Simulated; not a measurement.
Total energies of (OMe)2Zr(OSiH2)2O (C₂H₁₀O₅Si₂Zr) from the program at PBE0-D4/def2-TZVP, gas phase (1 Eh = 27.2114 eV = 2625.5 kJ/mol). The reference geometry is relaxed at PBE-D4/def2-SVP.

```
                 state                    geometry  energy (Eh)
      charge 0 singlet                   reference  -1084.30029
      charge 1 doublet                   reference  -1083.94983
      charge 1 doublet  relaxed at PBE-D4/def2-SVP  -1083.95143
     charge -1 doublet                   reference  -1084.27569
     charge -1 doublet  relaxed at PBE-D4/def2-SVP  -1084.30562
free Zr atom (triplet)                           –    -46.88229
 free O atom (triplet)                           –    -75.01860
 free C atom (triplet)                           –    -37.80537
free Si atom (triplet)                           –   -289.24943
 free H atom (doublet)                           –     -0.50104
```

In the def2 sets Zr takes a core potential; there is no spin–orbit coupling.

**Question.** Work out the vertical ionisation energy to the doublet.

**Answer.** E(charge 1 doublet) − E(charge 0 singlet) = -1083.94983 − (-1084.30029) = 0.35046 Eh = 9.54 eV. For comparison, −ε of the highest occupied level is 8.07 eV at this level, 1.47 eV less.

**Question.** Work out the vertical electron affinity, to the doublet.

**Answer.** E(charge 0 singlet) − E(charge -1 doublet) = -1084.30029 − (-1084.27569) = -0.02460 Eh = -0.67 eV; negative, so the extra electron isn't bound. The basis lacks diffuse functions, which makes affinities too small.

**Question.** Give the fundamental gap IE − EA, the Mulliken electronegativity (IE + EA)/2 and the hardness (IE − EA)/2.

**Answer.** From the values in Eh: IE − EA = 0.35046 − (-0.02460) = 0.37506 Eh = 10.21 eV; (IE + EA)/2 = 4.43 eV; (IE − EA)/2 = 5.10 eV. The HOMO–LUMO gap of the same run is 7.57 eV, 2.64 eV smaller than the fundamental gap.

**Question.** How much does the charge 1 doublet relax, and what is the adiabatic ionisation energy?

**Answer.** Relaxation: -1083.94983 − (-1083.95143) = 0.00160 Eh = 0.04 eV. Adiabatic ionisation energy: 0.34886 Eh = 9.49 eV, without zero-point energy. 

**Question.** How much does the charge -1 doublet relax, and what is the adiabatic electron affinity?

**Answer.** Relaxation: -1084.27569 − (-1084.30562) = 0.02993 Eh = 0.81 eV. Adiabatic electron affinity: 0.00533 Eh = 0.15 eV, without zero-point energy. 

**Question.** What is the binding energy per atom against free atoms?

**Answer.** Atoms: 1 × (-46.88229) + 5 × (-75.01860) + 2 × (-37.80537) + 2 × (-289.24943) + 10 × (-0.50104) = -1081.09529 Eh. Binding: -1081.09529 − (-1084.30029) = 3.20500 Eh = 87.21 eV, or 4.36 eV for each of 20 atoms (no zero-point energy, no counterpoise term).

At PBE0-D4/def2-TZVP the highest occupied level of the charge -1 doublet lies above zero (up to 1.85 eV). By energy differences it is unbound by 0.67 eV (vertical, to the charge 0 singlet, at PBE0-D4/def2-TZVP) and held by the finite basis. At PBE0-D4/def2-TZVP the highest occupied level of the relaxed charge -1 doublet lies above zero (up to 0.09 eV). By energy differences its removal costs 0.15 eV (each at its own geometry, to the charge 0 singlet, at PBE0-D4/def2-TZVP); self-interaction error and the lack of diffuse functions both raise the level.

Timing: 5 timed runs behind this (PBE0-D4/def2-TZVP single point; inputs of 20 atoms) took 3.7 to 25 s of wall time each (median 12 s), on one NVIDIA H100 GPU, with 2 threads of AMD EPYC 7R13. Launch command: `dft run in.yaml --threads 2 --pin off --events-out ev --progress --plain --max-ram 20480MiB --backend cuda --devices 0, --max-vram 18GiB`. The hosts and some GPUs were shared, and the program was a development build.
